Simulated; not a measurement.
Results of a calculation; reference values are marked as such.
The antimony ion Sb3+, configuration [Kr] 4d10 5s2 (the NIST ground configuration). Code: a radial shooting solver on a logarithmic mesh with Libxc functionals. Model: Dirac Kohn-Sham, exchange-only LDA, spin-unpolarised, spherical densities, finite nucleus; Fermi nuclear charge, rms radius 4.6802 fm.

Radial electron density D(r) = 4 pi r^2 rho(r):

| r (bohr) | D(r) (e/bohr) |
|---|---|
| 0.002991 | 10.58 |
| 0.003454 | 13.19 |
| 0.003957 | 16.13 |
| 0.00457 | 19.79 |
| 0.005236 | 23.81 |
| 0.006047 | 28.64 |
| 0.006928 | 33.71 |
| 0.007938 | 39.18 |
| 0.009167 | 45.20 |
| 0.0105 | 50.87 |
| 0.01213 | 56.48 |
| 0.0139 | 61.03 |
| 0.01605 | 64.59 |
| 0.01839 | 66.45 |
| 0.02106 | 66.67 |
| 0.02433 | 65.22 |
| 0.02787 | 62.74 |
| 0.03219 | 59.85 |
| 0.03688 | 58.01 |
| 0.04259 | 58.22 |
| 0.04879 | 61.19 |
| 0.0559 | 66.77 |
| 0.06456 | 74.29 |
| 0.07397 | 80.78 |
| 0.08542 | 84.36 |
| 0.09787 | 82.96 |
| 0.113 | 76.57 |
| 0.1295 | 68.25 |
| 0.1484 | 61.37 |
| 0.1713 | 59.05 |
| 0.1963 | 62.11 |
| 0.2267 | 67.63 |
| 0.2597 | 69.92 |
| 0.2999 | 65.00 |
| 0.3436 | 53.44 |
| 0.3937 | 39.20 |
| 0.4547 | 27.17 |
| 0.5209 | 22.04 |
| 0.6016 | 22.39 |
| 0.6893 | 24.46 |
| 0.796 | 24.69 |
| 0.912 | 21.83 |
| 1.045 | 17.01 |
| 1.207 | 11.67 |
| 1.382 | 7.629 |
| 1.597 | 4.738 |
| 1.829 | 3.027 |
| 2.112 | 1.861 |
| 2.42 | 1.107 |
| 2.773 | 0.5885 |
| 3.202 | 0.2529 |
| 3.669 | 0.09264 |
| 4.237 | 0.02469 |
| 4.854 | 0.005345 |
| 5.606 | 0.0007532 |

D(r) has 4 maxima, at r = 0.0201, 0.0882, 0.256, 0.747 bohr, and minima at 0.0393, 0.169, 0.551 bohr, inside which lie 2.03, 11.22, 29.03 electrons.

The calculation behind this took 0.14 s (wall time) on one thread (processor not recorded).
